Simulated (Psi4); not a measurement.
C₆H₁₄, charge -1, doublet, at the geometry of the source list (a state made from the parent by changing its charge; the spin is typed, not shown lowest) (a gas-phase anion, which may not be bound at this level).

Psi4 was given this input:
```
memory 2 GB

molecule mol {
-1 2
  C     2.833400    0.850300   -0.342400
  C     1.828800    0.001100    0.425600
  C     0.444400    0.031600   -0.217600
  C    -0.560100   -0.817000    0.558100
  C    -1.933300   -0.902400   -0.108400
  C    -2.666400    0.432100   -0.158600
  H     2.936200    0.490800   -1.364100
  H     2.509500    1.888300   -0.377900
  H     3.810900    0.813300    0.133200
  H     2.184400   -1.031300    0.468100
  H     1.755600    0.366400    1.452900
  H     0.098600    1.065800   -0.261400
  H     0.515500   -0.340400   -1.242900
  H    -0.674200   -0.409200    1.565700
  H    -0.158800   -1.829300    0.657100
  H    -1.817300   -1.290700   -1.123400
  H    -2.543100   -1.617700    0.449600
  H    -2.746700    0.860900    0.838000
  H    -3.670900    0.296200   -0.553900
  H    -2.146600    1.141200   -0.797500
}

set basis sto-3g
set reference uhf
set freeze_core true
set mp2_type conv
set scf_type pk
set puream true
set d_convergence 1e-8

energy('ccsd(t)')
print_variables()
```

### Question
What is the computed SCF-reference <S^2> (CCSD(T)/STO-3G (Psi4 1.11))?

### Answer
0.763

### Question
What is the computed MP2 correlation energy (CCSD(T)/STO-3G)?

### Answer
-0.3223 Eh

### Question
What is the computed number of basis functions (CCSD(T)/STO-3G)?

### Answer
44

### Question
Give the nuclear repulsion energy at the level CCSD(T)/STO-3G.

### Answer
248.7249 Eh

### Question
What total energy does CCSD(T)/STO-3G give?

### Answer
-232.4990 Eh

### Question
What coupled-cluster correlation energy (without the perturbative part) does CCSD(T)/STO-3G give?

### Answer
-0.4227 Eh

A gas-phase anion may not be bound at this level; its values then depend on the basis.

These values belong to the state on which the SCF converged, which isn't shown to be the lowest.
